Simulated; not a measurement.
Task: Coherent X-ray form factor from a spherical all-electron density. Calculated with a radial shooting solver on a logarithmic mesh with Libxc functionals: Dirac Kohn-Sham, exchange-only PBE, spin-unpolarised, spherical densities, finite nucleus; Fermi nuclear charge, rms radius of each element as measured or else 0.836 A^(1/3) + 0.57 fm.

sin(theta)/lambda (1/angstrom),f0 (electrons)
0.05,48.935
0.1,48.740
0.15,48.418
0.2,47.973
0.25,47.410
0.3,46.736
0.4,45.087
0.5,43.099
0.6,40.859
0.8,35.974
1,31.090
1.25,25.712
1.5,21.541
2,16.474

The species is in the configuration that NIST lists as its ground one. Which atom or ion scatters so?

Result: The radon ion Rn37+, [Kr] 4d10 4f3. Extrapolating in s^2 from the first two rows gives f0(0) = 49.0, near the electron count 49; among species with that count, the fall with angle is slower the higher Z, and the table is that of Z = 86; from so few rows the species is fixed only to a neighbour or two.

The run behind this needed 0.1 s on one thread (processor not recorded).
